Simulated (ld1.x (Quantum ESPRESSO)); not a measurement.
## Pseudopotential generation for barium: TM, PBE, scalar-relativistic.

The input file (ld1.x (Quantum ESPRESSO) 7.5):

```
&input
   title='Ba', zed=56., rel=1, dft='PBE', iswitch=3,
   config='[Xe] 5d1 6s1 6p0',
   nld=3, rlderiv=4.55, eminld=-2.0, emaxld=5.0, deld=0.02
 /
 &inputp
   pseudotype=2, tm=.true., lloc=0,
   nlcc=.false.,
   file_pseudopw='Ba.UPF', file_wfcaegen='ae.wfc', file_wfcncgen='nc.wfc', file_beta='beta', file_chi='chi'
 /
3
6P  2  1   0.00   0.00  4.20  4.20  0.0
5D  3  2   1.00   0.00  4.00  4.00  0.0
6S  1  0   1.00   0.00  3.25  3.25  0.0
 &test
   configts(1)='5d1 6s1 6p0'
 /
```

Command:

```bash
ld1.x < Ba.in > Ba.out
```

The program printed (shortened: banner, matrices, multipoles, cross overlaps and the repeated all-electron block are left out):

```
Program LD1 v.7.5
     --------------------------- All-electron run ----------------------------

     Ba
     scalar relativistic calculation

     atomic number is 56.00
     dft =PBE   lsd =0 sic =0 latt =0  beta=0.20 tr2=1.0E-14
     Exchange-correlation= PBE
                           (   1   4   3   4   0   0   0)
     mesh =1251 r(mesh) =  99.44933 a.u. xmin = -7.00 dx = 0.01250
     1 Ry =  13.60569312 eV, c = 137.03599908

     n l     nl                  e(Ry)          e(Ha)          e(eV)
     1 0     1S 1( 2.00)     -2738.4947     -1369.2474    -37259.1187
     2 0     2S 1( 2.00)      -432.7640      -216.3820     -5888.0535
     2 1     2P 1( 6.00)      -388.0414      -194.0207     -5279.5725
     3 0     3S 1( 2.00)       -91.2756       -45.6378     -1241.8672
     3 1     3P 1( 6.00)       -76.9399       -38.4700     -1046.8212
     4 0     4S 1( 2.00)       -17.8319        -8.9160      -242.6154
     4 1     4P 1( 6.00)       -13.2085        -6.6043      -179.7109
     3 2     3D 1(10.00)       -56.1255       -28.0627      -763.6261
     5 0     5S 1( 2.00)        -2.3825        -1.1912       -32.4153
     5 1     5P 1( 6.00)        -1.2924        -0.6462       -17.5847
     4 2     4D 1(10.00)        -6.4964        -3.2482       -88.3878
     5 2     5D 1( 1.00)        -0.0994        -0.0497        -1.3521
     6 0     6S 1( 1.00)        -0.2049        -0.1025        -2.7880
     6 1     6P 1( 0.00)        -0.0740        -0.0370        -1.0073

     final scf error:  3.1E-15 reached in  27 iterations

     Etot =  -16271.038618 Ry,   -8135.519309 Ha, -221378.758234 eV

     Ekin =   17177.391202 Ry,    8588.695601 Ha,  233710.313355 eV
     Encl =  -39376.314305 Ry,  -19688.157152 Ha, -535742.048745 eV
     Eh   =    6322.932776 Ry,    3161.466388 Ha,   86027.882987 eV
     Exc  =    -395.048292 Ry,    -197.524146 Ha,   -5374.905831 eV

     normalization and overlap integrals

     s(1S/1S) =  1.000000  <r> =   0.0256  <r2> =    0.0009  r(max) =   0.0164
     s(2S/2S) =  1.000000  <r> =   0.1097  <r2> =    0.0142  r(max) =   0.0930
     s(2P/2P) =  1.000000  <r> =   0.0962  <r2> =    0.0113  r(max) =   0.0742
     s(3S/3S) =  1.000000  <r> =   0.2919  <r2> =    0.0974  r(max) =   0.2657
     s(3P/3P) =  1.000000  <r> =   0.2899  <r2> =    0.0975  r(max) =   0.2591
     s(4S/4S) =  1.000000  <r> =   0.6739  <r2> =    0.5123  r(max) =   0.6217
     s(4P/4P) =  1.000000  <r> =   0.7155  <r2> =    0.5821  r(max) =   0.6535
     s(3D/3D) =  1.000000  <r> =   0.2666  <r2> =    0.0839  r(max) =   0.2148
     s(5S/5S) =  1.000000  <r> =   1.6439  <r2> =    3.0406  r(max) =   1.4728
     s(5P/5P) =  1.000000  <r> =   1.9345  <r2> =    4.2558  r(max) =   1.6689
     s(4D/4D) =  1.000000  <r> =   0.8003  <r2> =    0.7441  r(max) =   0.6957
     s(5D/5D) =  1.000000  <r> =   3.9189  <r2> =   19.3282  r(max) =   2.5848
     s(6S/6S) =  1.000000  <r> =   4.9983  <r2> =   28.4108  r(max) =   4.2616
     s(6P/6P) =  1.000000  <r> =   6.9956  <r2> =   56.1947  r(max) =   5.7526

     ------------------------ End of All-electron run ------------------------

     --------------------- Generating NC pseudopotential ---------------------

      Generating local pot.: lloc=0, matching radius rcloc =   3.2500

      Wfc   6P  rcut= 4.156  Using Troullier-Martins method

      Wfc   5D  rcut= 3.954  Using Troullier-Martins method

     ------------------- End of pseudopotential generation -------------------

     Computing logarithmic derivative in   4.56500
     Computing logarithmic derivative in   4.56500
     Computing the partial wave expansion
       no projector for channel:   0
     R is outside the sphere for l=    1 j= 0.00
     R is outside the sphere for l=    2 j= 0.00

     ---------------------- Testing the pseudopotential ----------------------

     Ba
     scalar relativistic calculation

     atomic number is 56.00   valence charge is  2.00
     dft =PBE   lsd =0 sic =0 latt =0  beta=0.20 tr2=1.0E-14
     mesh =1251 r(mesh) =  99.44933 xmin = -7.00 dx = 0.01250

     n l     nl             e AE (Ry)        e PS (Ry)    De AE-PS (Ry)
     3 2     5D   1( 1.00)       -0.09938       -0.09938       -0.00000
     1 0     6S   1( 1.00)       -0.20491       -0.20491       -0.00000
     2 1     6P   1( 0.00)       -0.07404       -0.07404       -0.00000

     eps = 1.6E-15  iter = 17

     Etot =  -16271.038618 Ry,   -8135.519309 Ha, -221378.758234 eV
     Etotps =    -0.980350 Ry,      -0.490175 Ha,     -13.338346 eV

     Ekin =       1.055138 Ry,       0.527569 Ha,      14.355891 eV
     Encl =      -1.465429 Ry,      -0.732715 Ha,     -19.938179 eV
     Ehrt =       0.810974 Ry,       0.405487 Ha,      11.033865 eV
     Ecxc =      -0.461680 Ry,      -0.230840 Ha,      -6.281473 eV
     Epseu=      -0.919354 Ry,      -0.459677 Ha,     -12.508450 eV

     ---------------------- End of pseudopotential test ----------------------
```

Generation and configuration tests took about 1.7 s on one core of a shared server CPU.

Transferability test of the new file with ld1.x, input:

```
&input
   title='Ba', zed=56., rel=1, dft='PBE', iswitch=2,
   config='[Xe] 5d1 6s1 6p0'
 /
 &test
   file_pseudo='Ba.UPF', nconf=8,
   configts(1)='5d1 6s1 6p0',
   configts(2)='5d0 6s2 6p0',
   configts(3)='5d0 6s1 6p0',
   configts(4)='5d0 6s1.5 6p0',
   configts(5)='5d0.5 6s1.5 6p0',
   configts(6)='5d0 6s0 6p2',
   configts(7)='5d0 6s0 6p1',
   configts(8)='5d0 6s1 6p1'
 /
```

```bash
ld1.x < Ba.test.in > Ba.test.out
```

Pseudopotential blocks of its output, shortened (energy terms left out):

```
     ---------------------- Testing the pseudopotential ----------------------

     n l     nl             e AE (Ry)        e PS (Ry)    De AE-PS (Ry)
     3 2     5D   1( 1.00)       -0.09938       -0.09938       -0.00000
     1 0     6S   1( 1.00)       -0.20491       -0.20491       -0.00000
     2 1     6P   1( 0.00)       -0.07404       -0.07404       -0.00000

     eps = 1.6E-15  iter = 17

     Etot =  -16271.038618 Ry,   -8135.519309 Ha, -221378.758235 eV
     Etotps =    -0.980350 Ry,      -0.490175 Ha,     -13.338346 eV

     ---------------------- End of pseudopotential test ----------------------

          ---------------------- Testing the pseudopotential ----------------------

     n l     nl             e AE (Ry)        e PS (Ry)    De AE-PS (Ry)
     3 2     5D   1( 0.00)       -0.14835       -0.11351       -0.03484  !
     1 0     6S   1( 2.00)       -0.23738       -0.23493       -0.00246
     2 1     6P   1( 0.00)       -0.09137       -0.08964       -0.00172

     eps = 1.1E-15  iter = 17

     Etot =  -16271.136493 Ry,   -8135.568246 Ha, -221380.089881 eV
     Etotps =    -1.088601 Ry,      -0.544300 Ha,     -14.811168 eV
     dEtot_ae =      -0.097874 Ry
     dEtot_ps =      -0.108250 Ry,   Delta E=       0.010376 Ry

     ---------------------- End of pseudopotential test ----------------------

          ---------------------- Testing the pseudopotential ----------------------

     n l     nl             e AE (Ry)        e PS (Ry)    De AE-PS (Ry)
     3 2     5D   1( 0.00)       -0.51980       -0.46147       -0.05834  !
     1 0     6S   1( 1.00)       -0.55743       -0.54980       -0.00763  !
     2 1     6P   1( 0.00)       -0.36654       -0.36203       -0.00450

     eps = 1.4E-15  iter = 17

     Etot =  -16270.742401 Ry,   -8135.371201 Ha, -221374.727994 eV
     Etotps =    -0.698642 Ry,      -0.349321 Ha,      -9.505505 eV
     dEtot_ae =       0.296217 Ry
     dEtot_ps =       0.281709 Ry,   Delta E=       0.014509 Ry

     ---------------------- End of pseudopotential test ----------------------

          ---------------------- Testing the pseudopotential ----------------------

     n l     nl             e AE (Ry)        e PS (Ry)    De AE-PS (Ry)
     3 2     5D   1( 0.00)       -0.32586       -0.28185       -0.04400  !
     1 0     6S   1( 1.50)       -0.39253       -0.38873       -0.00381
     2 1     6P   1( 0.00)       -0.22389       -0.22132       -0.00256

     eps = 3.0E-15  iter = 12

     Etot =  -16270.979487 Ry,   -8135.489744 Ha, -221377.953717 eV
     Etotps =    -0.933110 Ry,      -0.466555 Ha,     -12.695613 eV
     dEtot_ae =       0.059131 Ry
     dEtot_ps =       0.047240 Ry,   Delta E=       0.011891 Ry

     ---------------------- End of pseudopotential test ----------------------

          ---------------------- Testing the pseudopotential ----------------------

     n l     nl             e AE (Ry)        e PS (Ry)    De AE-PS (Ry)
     3 2     5D   1( 0.50)       -0.12135       -0.11337       -0.00797  !
     1 0     6S   1( 1.50)       -0.21974       -0.22036        0.00062
     2 1     6P   1( 0.00)       -0.08168       -0.08183        0.00015

     eps = 9.3E-15  iter = 19

     Etot =  -16271.089625 Ry,   -8135.544812 Ha, -221379.452209 eV
     Etotps =    -1.033345 Ry,      -0.516673 Ha,     -14.059379 eV
     dEtot_ae =      -0.051006 Ry
     dEtot_ps =      -0.052995 Ry,   Delta E=       0.001989 Ry

     ---------------------- End of pseudopotential test ----------------------

          ---------------------- Testing the pseudopotential ----------------------

     n l     nl             e AE (Ry)        e PS (Ry)    De AE-PS (Ry)
     3 2     5D   1( 0.00)       -0.26249       -0.20655       -0.05595  !
     1 0     6S   1( 0.00)       -0.31598       -0.30397       -0.01201  !
     2 1     6P   1( 2.00)       -0.15757       -0.15467       -0.00290

     eps = 9.5E-16  iter = 19

     Etot =  -16270.832147 Ry,   -8135.416073 Ha, -221375.949044 eV
     Etotps =    -0.790815 Ry,      -0.395407 Ha,     -10.759580 eV
     dEtot_ae =       0.206472 Ry
     dEtot_ps =       0.189536 Ry,   Delta E=       0.016936 Ry

     ---------------------- End of pseudopotential test ----------------------

          ---------------------- Testing the pseudopotential ----------------------

     n l     nl             e AE (Ry)        e PS (Ry)    De AE-PS (Ry)
     3 2     5D   1( 0.00)       -0.57754       -0.49793       -0.07962  !
     1 0     6S   1( 0.00)       -0.60009       -0.57551       -0.02459  !
     2 1     6P   1( 1.00)       -0.40920       -0.39977       -0.00943  !

     eps = 6.1E-15  iter = 14

     Etot =  -16270.551345 Ry,   -8135.275673 Ha, -221372.128542 eV
     Etotps =    -0.515877 Ry,      -0.257939 Ha,      -7.018864 eV
     dEtot_ae =       0.487273 Ry
     dEtot_ps =       0.464473 Ry,   Delta E=       0.022800 Ry

     ---------------------- End of pseudopotential test ----------------------

          ---------------------- Testing the pseudopotential ----------------------

     n l     nl             e AE (Ry)        e PS (Ry)    De AE-PS (Ry)
     3 2     5D   1( 0.00)       -0.20816       -0.16688       -0.04128  !
     1 0     6S   1( 1.00)       -0.27994       -0.27572       -0.00422
     2 1     6P   1( 1.00)       -0.12773       -0.12619       -0.00155

     eps = 4.5E-15  iter = 19

     Etot =  -16270.987348 Ry,   -8135.493674 Ha, -221378.060664 eV
     Etotps =    -0.940988 Ry,      -0.470494 Ha,     -12.802800 eV
     dEtot_ae =       0.051270 Ry
     dEtot_ps =       0.039362 Ry,   Delta E=       0.011909 Ry

     ---------------------- End of pseudopotential test ----------------------
```
